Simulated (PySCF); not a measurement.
## Where the electron goes

Species: C3H12OSi2.
Cartesian coordinates in Å at the PBE0-D3(BJ)/def2-SVP level; atoms count from 1:
```xyz
18
C3H12OSi2 angstrom
C     -1.153   -2.485   -0.760
C     -1.593   -1.023   -0.743
Si    -0.429    0.134    0.180
Si    -1.127    2.363   -0.002
O      1.125    0.113   -0.440
C      2.125   -0.808   -0.114
H     -1.027   -2.883    0.259
H     -1.886   -3.127   -1.275
H     -0.191   -2.608   -1.282
H     -2.585   -0.920   -0.265
H     -1.714   -0.641   -1.771
H     -0.362   -0.306    1.618
H     -1.074    2.804   -1.431
H     -0.254    3.267    0.808
H     -2.538    2.515    0.479
H      2.079   -1.120    0.947
H      3.111   -0.349   -0.289
H      2.063   -1.719   -0.736
```

Method: TDDFT wB97X-D/def2-SVPD, vertical, gas phase, core orbitals frozen in the response in PySCF 2.14.0, density-fitted response routines.

Frontier orbitals with the atoms that hold most of them (Löwdin shares over 4%, at most four atoms; ? is withheld):

```json
{"orbital": "HOMO-3", "ε (eV)": "-10.97", "atoms": "O5 23%, C2 13%, Si3 12%, C6 9%"}
{"orbital": "HOMO-2", "ε (eV)": "-10.84", "atoms": "O5 41%, C6 17%, Si3 9%, H16 8%"}
{"orbital": "HOMO-1", "ε (eV)": "-10.11", "atoms": "O5 29%, Si3 21%, H12 16%, Si4 11%"}
{"orbital": "HOMO", "ε (eV)": "?", "atoms": "?"}
{"orbital": "LUMO", "ε (eV)": "1.84", "atoms": "?"}
{"orbital": "LUMO+1", "ε (eV)": "2.13", "atoms": "Si4 31%, Si3 16%, H14 8%, C2 8%"}
{"orbital": "LUMO+2", "ε (eV)": "2.30", "atoms": "Si4 41%, Si3 15%, H15 12%, H13 9%"}
```

Task: Which atoms hold the HOMO, and with what shares?

Result: O5 (bonded to C and Si) 23%; Si3 (bonded to C, O, Si and H) 18%; Si4 (bonded to Si and 3 H) 18%; C2 (bonded to C, Si and 2 H) 15%. By element: silicon 36%, oxygen 23%, carbon 15% or more.

Task: Which atoms hold the LUMO, and with what shares?

Result: Si3 (bonded to C, O, Si and H) 24%; Si4 (bonded to Si and 3 H) 21%; H12 (bonded to Si) 8%; C6 (bonded to O and 3 H) 7%. By element: silicon 45%, hydrogen 8% or more, carbon 7% or more.

Task: What is the HOMO energy, and the HOMO–LUMO gap?

Result: ε(HOMO) = -9.28 eV; the gap is 11.11 eV (0.4085 hartree).

Task: How does S1 compare with the orbital gap of 11.11 eV?

Result: S1 is at 6.59 eV (f = 0.015), 4.52 eV below the gap, made of HOMO→LUMO (85%). Without the coupling terms of the response equations the lowest excitation would equal the gap.

Task: One configuration dominates each of S1 and S3. Which, and how do the shares of the two leading atoms of either orbital change from the occupied to the empty one?

Result: 
- S1 (6.59 eV, f 0.015), HOMO→LUMO (85%): O5 23% → at most 8%, Si3 18% → 24%, Si4 18% → 21%
- S3 (7.30 eV, f 0.011), HOMO-1→LUMO (75%): O5 29% → at most 8%, Si3 21% → 24%, Si4 11% → 21%

Löwdin shares depend on the basis, the more so with diffuse functions.

One conformer stands for the species.

Time and hardware: the TDDFT wB97X-D/def2-SVPD run behind this (18 atoms in its input) took 3.8 min of wall time on one thread (processor not recorded).
